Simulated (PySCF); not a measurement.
PySCF input for C2H4ClNSi, SMILES N#CC[SiH2]Cl, CAM-B3LYP/def2-TZVP. Coordinates come from a r2SCAN-D4/def2-SVP optimisation. This is a generated structure with no PubChem entry under its InChIKey; it may be hypothetical. The values are those of a single conformer.

```python
import numpy as np
from pyscf import gto, scf, dft, lo
from pyscf.data import radii
from pyscf.prop.polarizability import rks as pol

mol = gto.M(
    atom='''
    N     2.75823068   -0.46013782   -0.31560708
    C     1.89286631    0.31326068   -0.23229057
    C     0.78349343    1.24158180   -0.14783808
    Si   -0.88897588    0.43705167   -0.55189840
    Cl   -1.28368053   -1.01731506    0.85754708
    H     0.73308969    1.67592377    0.86595439
    H     0.94229725    2.07860679   -0.85204656
    H    -1.93312782    1.49349705   -0.47420349
    H    -0.83980124   -0.18048520   -1.90140561
    ''',
    basis='def2-TZVP',
    charge=0,
    spin=0,
    max_memory=1600,
    verbose=4,
)
mf = dft.RKS(mol, xc='cam-b3lyp').density_fit(auxbasis='def2-universal-jkfit')
mf.grids.level = 3
mf.conv_tol = 1e-10
mf.max_cycle = 100
mf.kernel()
mf.analyze()

# [left out here: the lines that compute and print the populations, bond orders, multipoles, ESP charges and polarizability]
```

It prints:

```
[...]
MO #106 energy= 1.79552678627693   occ= 0
MO #107 energy= 1.82399034191684   occ= 0
MO #108 energy= 1.86344330585985   occ= 0
MO #109 energy= 1.87030714106191   occ= 0
MO #110 energy= 1.90253232895767   occ= 0
MO #111 energy= 1.92920771482599   occ= 0
MO #112 energy= 1.95213682155811   occ= 0
MO #113 energy= 1.98368805875128   occ= 0
MO #114 energy= 1.98571168978437   occ= 0
MO #115 energy= 2.0176767239292    occ= 0
MO #116 energy= 2.04851773997619   occ= 0
MO #117 energy= 2.08077701465154   occ= 0
MO #118 energy= 2.10652261571193   occ= 0
MO #119 energy= 2.1512987467496    occ= 0
MO #120 energy= 2.15468228373197   occ= 0
MO #121 energy= 2.20549249436979   occ= 0
MO #122 energy= 2.21246823942877   occ= 0
MO #123 energy= 2.26700489868636   occ= 0
MO #124 energy= 2.28446335650656   occ= 0
MO #125 energy= 2.29586529067994   occ= 0
MO #126 energy= 2.30399243326924   occ= 0
MO #127 energy= 2.30755638123747   occ= 0
MO #128 energy= 2.34285164211224   occ= 0
MO #129 energy= 2.3665419886556    occ= 0
MO #130 energy= 2.38244077492211   occ= 0
MO #131 energy= 2.4093211440919    occ= 0
MO #132 energy= 2.43209004453534   occ= 0
MO #133 energy= 2.46493526542215   occ= 0
MO #134 energy= 2.53653253468729   occ= 0
MO #135 energy= 2.56259664689617   occ= 0
MO #136 energy= 2.61203628911314   occ= 0
MO #137 energy= 2.66151562888775   occ= 0
MO #138 energy= 2.68431249845799   occ= 0
MO #139 energy= 2.69206168722155   occ= 0
MO #140 energy= 2.70613988160186   occ= 0
MO #141 energy= 2.74388063315804   occ= 0
MO #142 energy= 2.77153113297346   occ= 0
MO #143 energy= 2.86245994801753   occ= 0
MO #144 energy= 2.87755712728395   occ= 0
MO #145 energy= 2.9114550526455    occ= 0
MO #146 energy= 2.93062394278334   occ= 0
MO #147 energy= 2.96881475775558   occ= 0
MO #148 energy= 3.05570231379702   occ= 0
MO #149 energy= 3.06112947184152   occ= 0
MO #150 energy= 3.0628544539611    occ= 0
MO #151 energy= 3.09398724411368   occ= 0
MO #152 energy= 3.22719950246866   occ= 0
MO #153 energy= 3.25776116112469   occ= 0
MO #154 energy= 3.31061258336449   occ= 0
MO #155 energy= 3.32542480132181   occ= 0
MO #156 energy= 3.3714556726818    occ= 0
MO #157 energy= 3.37190333610386   occ= 0
MO #158 energy= 3.50269786521512   occ= 0
MO #159 energy= 3.53971058280963   occ= 0
MO #160 energy= 3.63357688202878   occ= 0
MO #161 energy= 3.69038787005789   occ= 0
MO #162 energy= 3.75982396259237   occ= 0
MO #163 energy= 3.9478641178669    occ= 0
MO #164 energy= 4.03857440942658   occ= 0
MO #165 energy= 4.04655042322506   occ= 0
MO #166 energy= 4.08502462522742   occ= 0
MO #167 energy= 4.26924155125618   occ= 0
MO #168 energy= 4.43679561980444   occ= 0
MO #169 energy= 4.48179709108396   occ= 0
MO #170 energy= 4.59958819213117   occ= 0
MO #171 energy= 4.61350355690135   occ= 0
MO #172 energy= 4.72918262476591   occ= 0
MO #173 energy= 4.74778512603097   occ= 0
MO #174 energy= 4.93955555512484   occ= 0
MO #175 energy= 5.22469961478737   occ= 0
MO #176 energy= 5.23948389014289   occ= 0
MO #177 energy= 5.63952682960256   occ= 0
MO #178 energy= 5.75814365040903   occ= 0
MO #179 energy= 5.77189674563795   occ= 0
MO #180 energy= 6.07340776690792   occ= 0
MO #181 energy= 6.20741148326548   occ= 0
MO #182 energy= 6.27410676571101   occ= 0
MO #183 energy= 6.48442365960068   occ= 0
MO #184 energy= 10.781032684601    occ= 0
MO #185 energy= 10.7957452347817   occ= 0
MO #186 energy= 10.8056040641331   occ= 0
MO #187 energy= 11.4162435911035   occ= 0
MO #188 energy= 22.3822688368064   occ= 0
MO #189 energy= 23.3123782589676   occ= 0
MO #190 energy= 24.938770384751    occ= 0
MO #191 energy= 32.1299653479916   occ= 0
 ** Mulliken pop on meta-lowdin orthogonal AOs  **
 ** Mulliken pop  **
pop of  0 N 1s            1.99991
pop of  0 N 2s            1.56591
pop of  0 N 3s            0.01656
pop of  0 N 4s            0.00051
pop of  0 N 5s            0.00011
pop of  0 N 2px           1.30146
pop of  0 N 2py           1.25329
pop of  0 N 2pz           1.07274
pop of  0 N 3px           0.00165
pop of  0 N 3py           0.00135
pop of  0 N 3pz           0.00042
pop of  0 N 4px           0.00106
pop of  0 N 4py           0.00076
pop of  0 N 4pz           0.00022
pop of  0 N 3dxy          0.00742
pop of  0 N 3dyz          0.00130
pop of  0 N 3dz^2         0.00249
pop of  0 N 3dxz          0.00166
pop of  0 N 3dx2-y2       0.00290
pop of  0 N 4dxy          0.00028
pop of  0 N 4dyz          0.00001
pop of  0 N 4dz^2         0.00010
pop of  0 N 4dxz          0.00001
pop of  0 N 4dx2-y2       0.00003
pop of  0 N 4f-3          0.00046
pop of  0 N 4f-2          0.00007
pop of  0 N 4f-1          0.00017
pop of  0 N 4f+0          0.00004
pop of  0 N 4f+1          0.00021
pop of  0 N 4f+2          0.00000
pop of  0 N 4f+3          0.00027
pop of  1 C 1s            1.99988
pop of  1 C 2s            0.93632
pop of  1 C 3s            0.01043
pop of  1 C 4s            0.00088
pop of  1 C 5s            0.00021
pop of  1 C 2px           0.98567
pop of  1 C 2py           0.97548
pop of  1 C 2pz           0.94965
pop of  1 C 3px           0.00894
pop of  1 C 3py           0.00827
pop of  1 C 3pz           0.00235
pop of  1 C 4px           0.00057
pop of  1 C 4py           0.00060
pop of  1 C 4pz           0.00031
pop of  1 C 3dxy          0.00187
pop of  1 C 3dyz          0.00087
pop of  1 C 3dz^2         0.00081
pop of  1 C 3dxz          0.00068
pop of  1 C 3dx2-y2       0.00180
pop of  1 C 4dxy          0.00025
pop of  1 C 4dyz          0.00015
pop of  1 C 4dz^2         0.00006
pop of  1 C 4dxz          0.00029
pop of  1 C 4dx2-y2       0.00037
pop of  1 C 4f-3          0.00184
pop of  1 C 4f-2          0.00053
pop of  1 C 4f-1          0.00062
pop of  1 C 4f+0          0.00032
pop of  1 C 4f+1          0.00086
pop of  1 C 4f+2          0.00003
pop of  1 C 4f+3          0.00123
pop of  2 C 1s            1.99988
pop of  2 C 2s            1.03381
pop of  2 C 3s            0.00190
pop of  2 C 4s            0.00326
pop of  2 C 5s            0.00033
pop of  2 C 2px           1.14593
pop of  2 C 2py           1.11011
pop of  2 C 2pz           1.15453
pop of  2 C 3px           0.00250
pop of  2 C 3py           0.00269
pop of  2 C 3pz           0.00214
pop of  2 C 4px           0.00196
pop of  2 C 4py           0.00128
pop of  2 C 4pz           0.00053
pop of  2 C 3dxy          0.00195
pop of  2 C 3dyz          0.00113
pop of  2 C 3dz^2         0.00160
pop of  2 C 3dxz          0.00047
pop of  2 C 3dx2-y2       0.00037
pop of  2 C 4dxy          0.00022
pop of  2 C 4dyz          0.00029
pop of  2 C 4dz^2         0.00023
pop of  2 C 4dxz          0.00030
pop of  2 C 4dx2-y2       0.00039
pop of  2 C 4f-3          0.00064
pop of  2 C 4f-2          0.00013
pop of  2 C 4f-1          0.00088
pop of  2 C 4f+0          0.00047
pop of  2 C 4f+1          0.00007
pop of  2 C 4f+2          0.00006
pop of  2 C 4f+3          0.00024
pop of  3 Si 1s           1.99999
pop of  3 Si 2s           1.99964
pop of  3 Si 3s           1.03695
pop of  3 Si 4s           0.00545
pop of  3 Si 5s           0.00025
pop of  3 Si 2px          1.99984
pop of  3 Si 2py          1.99984
pop of  3 Si 2pz          1.99984
pop of  3 Si 3px          0.70989
pop of  3 Si 3py          0.68894
pop of  3 Si 3pz          0.71458
pop of  3 Si 4px          0.01054
pop of  3 Si 4py          0.01207
pop of  3 Si 4pz          0.01280
pop of  3 Si 5px          0.00101
pop of  3 Si 5py          0.00077
pop of  3 Si 5pz          0.00055
pop of  3 Si 6px          0.00011
pop of  3 Si 6py          0.00006
pop of  3 Si 6pz          0.00006
pop of  3 Si 3dxy         0.01067
pop of  3 Si 3dyz         0.00909
pop of  3 Si 3dz^2        0.01268
pop of  3 Si 3dxz         0.00486
pop of  3 Si 3dx2-y2      0.00574
pop of  3 Si 4dxy         0.00290
pop of  3 Si 4dyz         0.00246
pop of  3 Si 4dz^2        0.00239
pop of  3 Si 4dxz         0.00065
pop of  3 Si 4dx2-y2      0.00122
pop of  3 Si 4f-3         0.00068
pop of  3 Si 4f-2         0.00057
pop of  3 Si 4f-1         0.00143
pop of  3 Si 4f+0         0.00080
pop of  3 Si 4f+1         0.00010
pop of  3 Si 4f+2         0.00025
pop of  3 Si 4f+3         0.00066
pop of  4 Cl 1s           1.99999
pop of  4 Cl 2s           1.99969
pop of  4 Cl 3s           1.85325
pop of  4 Cl 4s           0.00102
pop of  4 Cl 5s           0.00018
pop of  4 Cl 2px          1.99992
pop of  4 Cl 2py          1.99991
pop of  4 Cl 2pz          1.99991
pop of  4 Cl 3px          1.91675
pop of  4 Cl 3py          1.74060
pop of  4 Cl 3pz          1.74765
pop of  4 Cl 4px          0.00159
pop of  4 Cl 4py          0.00203
pop of  4 Cl 4pz          0.00203
pop of  4 Cl 5px          0.00010
pop of  4 Cl 5py          0.00023
pop of  4 Cl 5pz          0.00024
pop of  4 Cl 6px          0.00014
pop of  4 Cl 6py          0.00012
pop of  4 Cl 6pz          0.00013
pop of  4 Cl 3dxy         0.00255
pop of  4 Cl 3dyz         0.00969
pop of  4 Cl 3dz^2        0.00306
pop of  4 Cl 3dxz         0.00228
pop of  4 Cl 3dx2-y2      0.00339
pop of  4 Cl 4dxy         0.00016
pop of  4 Cl 4dyz         0.00038
pop of  4 Cl 4dz^2        0.00025
pop of  4 Cl 4dxz         0.00025
pop of  4 Cl 4dx2-y2      0.00026
pop of  4 Cl 4f-3         0.00013
pop of  4 Cl 4f-2         0.00030
pop of  4 Cl 4f-1         0.00051
pop of  4 Cl 4f+0         0.00017
pop of  4 Cl 4f+1         0.00008
pop of  4 Cl 4f+2         0.00046
pop of  4 Cl 4f+3         0.00013
pop of  5 H 1s            0.83045
pop of  5 H 2s            0.00460
pop of  5 H 3s            0.00267
pop of  5 H 2px           0.00007
pop of  5 H 2py           0.00017
pop of  5 H 2pz           0.00056
pop of  6 H 1s            0.83223
pop of  6 H 2s            0.00416
pop of  6 H 3s            0.00255
pop of  6 H 2px           0.00010
pop of  6 H 2py           0.00049
pop of  6 H 2pz           0.00025
pop of  7 H 1s            1.08760
pop of  7 H 2s            0.00359
pop of  7 H 3s            0.00079
pop of  7 H 2px           0.00248
pop of  7 H 2py           0.00221
pop of  7 H 2pz           0.00015
pop of  8 H 1s            1.07968
pop of  8 H 2s            0.00387
pop of  8 H 3s            0.00076
pop of  8 H 2px           0.00008
pop of  8 H 2py           0.00114
pop of  8 H 2pz           0.00372
 [note: PySCF takes these on meta-Lowdin orbitals]
 ** Mulliken atomic charges  **
charge of    0N =     -0.23335
charge of    1C =      0.10787
charge of    2C =     -0.47029
charge of    3Si =      0.74968
charge of    4Cl =     -0.28951
charge of    5H =      0.16148
charge of    6H =      0.16021
charge of    7H =     -0.09683
charge of    8H =     -0.08926
Dipole moment(X, Y, Z, Debye): -2.75461,  3.43235, -0.53143
Mulliken charges [ 0.0014 -0.2002 -0.2839  0.4082 -0.2206  0.1688  0.1643 -0.025  -0.0131] spin [0. 0. 0. 0. 0. 0. 0. 0. 0.]
lowdin charges [ 0.051  -0.2315 -0.3684  0.0336  0.2271  0.1734  0.1732 -0.0315 -0.0269] spin [0. 0. 0. 0. 0. 0. 0. 0. 0.]
meta_lowdin charges [-0.2334  0.1079 -0.4703  0.7497 -0.2895  0.1615  0.1602 -0.0968 -0.0893] spin [0. 0. 0. 0. 0. 0. 0. 0. 0.]
IAO charges [-0.2555  0.143  -0.5924  0.8898 -0.3127  0.1913  0.1893 -0.1306 -0.122 ] spin [0. 0. 0. 0. 0. 0. 0. 0. 0.]
bond order N1-C2: Mayer 3.105, Wiberg (Lowdin) 3.315
bond order N1-C3: Mayer 0.013, Wiberg (Lowdin) 0.237
bond order C2-C3: Mayer 0.972, Wiberg (Lowdin) 1.368
bond order C2-Si4: Mayer 0.028, Wiberg (Lowdin) 0.185
bond order C3-Si4: Mayer 0.929, Wiberg (Lowdin) 1.089
bond order Si4-Cl5: Mayer 1.183, Wiberg (Lowdin) 1.832
bond order C3-H6: Mayer 0.928, Wiberg (Lowdin) 0.814
bond order C3-H7: Mayer 0.927, Wiberg (Lowdin) 0.812
bond order Si4-H8: Mayer 0.948, Wiberg (Lowdin) 0.934
bond order Si4-H9: Mayer 0.951, Wiberg (Lowdin) 0.938
dipole / D [-2.7546  3.4323 -0.5314] traceless quadrupole (Buckingham) / D A [[-13.294    5.8148   3.2769]
 [  5.8148   7.5145  -0.9933]
 [  3.2769  -0.9933   5.7796]]
ESP charges [-0.4669  0.3878 -0.3961  0.3225 -0.1354  0.176   0.1808 -0.0472 -0.0216]
Isotropic polarizability 62.0331423141
Polarizability anisotropy 13.5359966831
```

The run converged. The polarizabilities are in bohr³. The anisotropy that PySCF prints here uses only the diagonal elements of the tensor (69.94, 61.84, 54.31), so it depends on how the molecule is oriented. The rotationally invariant anisotropy also includes the off-diagonal elements (xy −4.65, xz −2.04, yz −4.38) and is larger.
